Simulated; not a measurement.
`F[Si]([SiH3])([SiH3])Cl` + NH₃ → `N[Si](F)([SiH3])Cl` + SiH₄ at 400 K and 1 bar (cleavage of the Si–Si bond).

Calculated with an electronic-structure code (gas phase, PBE0-D4/def2-TZVP geometries, no zero-point term in ΔE). CCSD(T)/CBS adds triple-zeta CCSD(T) − MP2 to the extrapolated MP2 energy (def2 sets, frozen cores). This one scheme is used for every species. Each species was taken in one conformer, which may not be the lowest.

| species | CCSD(T)/CBS energy (Eh) | H − E (kJ/mol) | S (J/(mol·K)) |
| --- | --- | --- | --- |
| `F[Si]([SiH3])([SiH3])Cl` | -1430.51902 | 187.2 | 452.8 |
| NH₃ | -56.50880 | 104.2 | 203.1 |
| `N[Si](F)([SiH3])Cl` | -1195.59251 | 186.2 | 420.6 |
| SiH₄ | -291.46306 | 96.9 | 218.6 |

H − E and S are ideal-gas, rigid-rotor, harmonic terms from PBE0-D4/def2-TZVP, for one conformer and one mirror image of each species. 1 Eh = 2625.50 kJ/mol, R = 8.31446 J/(mol·K).

Question: By hand: ΔE, ΔH, ΔS and ΔG.

Answer: ΔE = (-1195.59251) + (-291.46306) − (-1430.51902) − (-56.50880) = -0.02775 Eh = -72.9 kJ/mol. Δ(H − E) = 186.2 + 96.9 − 187.2 − 104.2 = -8.3, so ΔH = -81.2 kJ/mol. ΔS = 420.6 + 218.6 − 452.8 − 203.1 = -16.7 J/(mol·K). ΔG = -81.2 − 400 × (-16.7)/1000 = -74.5 kJ/mol.

Question: By hand: the equilibrium constant, and the temperature at which ΔG would vanish if ΔH and ΔS stayed fixed.

Answer: log₁₀ K = −ΔG/(RT ln 10) = 9.7. ΔG = 0 at ΔH/ΔS = 4862 K, far beyond where these terms or the molecules hold.

ΔH outweighs TΔS. A doubt of 5 kJ/mol in ΔE shifts log₁₀ K by 0.7 here. Other conformers and mirror images would add mixing entropy, several J/(mol·K) or more a flexible species. These are equilibria of isolated gas molecules and say nothing of rates. Largest T1 diagnostic: 0.013 (customary marks: 0.02 for closed shells, 0.045 for open ones).

Wall times of runs on species here (4 to 11 atoms): PBE0-D4/def2-TZVP relaxation (4 runs), 2 to 47 s each; PBE0-D4/def2-TZVP vibrational analysis (4 runs), 7.5 s to 2.4 min each. They ran on 2 to 4 threads of various AMD EPYC and Arm Neoverse processors (where recorded). Some hosts were shared with other jobs. The program was a development build.
